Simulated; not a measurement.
Results of a calculation; reference values are marked as such.
Exchange energies: the exact (Fock) value of the Kohn-Sham orbitals and density-functional approximations, as 100 (|E| - |E exact|)/|E exact|, negative where the magnitude is too small. Species: Cs+ [Xe]; Cs [Xe] 6s1; Cm3+ [Rn] 5f7; Ag [Kr] 4d10 5s1. Code: a radial shooting solver on a logarithmic mesh with Libxc functionals. Model: non-relativistic Kohn-Sham, LDA (Slater exchange, Perdew-Wang correlation), spin-polarised, spherical densities, point nucleus. Every spin shell is full or empty, so the densities are truly spherical. Functionals are evaluated on that one density, not self-consistently.

| functional | Cs+ | Cs | Cm3+ | Ag |
|---|---|---|---|---|
| exact (hartree) | -183.871 | -183.954 | -461.829 | -143.783 |
| LDA | -4.68 | -4.68 | -3.51 | -4.91 |
| PBE | -0.43 | -0.42 | -0.34 | -0.37 |
| revPBE | -0.31 | -0.30 | -0.26 | -0.23 |
| WC | -0.83 | -0.83 | -0.58 | -0.82 |
| SOGGA | -2.21 | -2.21 | -1.68 | -2.27 |
| B86b | -0.02 | -0.02 | -0.02 | +0.06 |
| APBE | +0.28 | +0.29 | +0.20 | +0.38 |
| MS2 | -0.62 | -0.62 | -0.68 | -0.52 |
| Tao-Mo | -0.83 | -0.83 | -0.83 | -0.74 |

Cost: 4 timed runs behind this took 0.48 to 0.69 s of wall time each, on one thread (processor not recorded).
